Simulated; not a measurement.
Reaction (formal exchange of groups at a B–O bond): `OB(S)O[SiH3]` + `CC` → `CCB(S)O[SiH3]` + H₂O

Calculated with an electronic-structure code (gas phase, PBE0-D4/def2-TZVP geometries, no zero-point term in ΔE). CBS: MP2 limit from def2 TZ/QZ plus the TZ coupled-cluster correction, frozen cores. This one scheme is used for every species. Each species was taken in one conformer, which may not be the lowest.

```tsv
species	SCS-MP2/def2-TZVPP energy (Eh)
`OB(S)O[SiH3]`	-864.93609
`CC`	-79.64041
`CCB(S)O[SiH3]`	-868.21030
H₂O	-76.32077
```

Question: Work out ΔE.

Answer: ΔE = (-868.21030) + (-76.32077) − (-864.93609) − (-79.64041) = 0.04543 Eh = +119.3 kJ/mol. CCSD(T)/CBS gives +112.8 kJ/mol.

Largest T1 diagnostic among the species: 0.013.

The D4 term adds −8.8 kJ/mol with B3LYP and −5.3 kJ/mol with PBE0; it sums over pairs of atoms, weighted by their polarisabilities, and B3LYP, whose exchange is more repulsive, gets the larger term. In def2-TZVPP, CCSD(T) changes the Hartree–Fock value by −21.2 kJ/mol (the triples alone add −2.3 kJ/mol) and MP2 changes it by −22.7 kJ/mol.

B3LYP here is the variant with VWN-RPA as its local correlation; programs differ in this.

Wall times of runs on species here: PBE0-D4/def2-TZVP vibrational analysis (3 runs), 0.8 to 46 s each. They ran on 2 to 4 threads of AMD EPYC 9R45 (where recorded). Some shared hosts; development build.
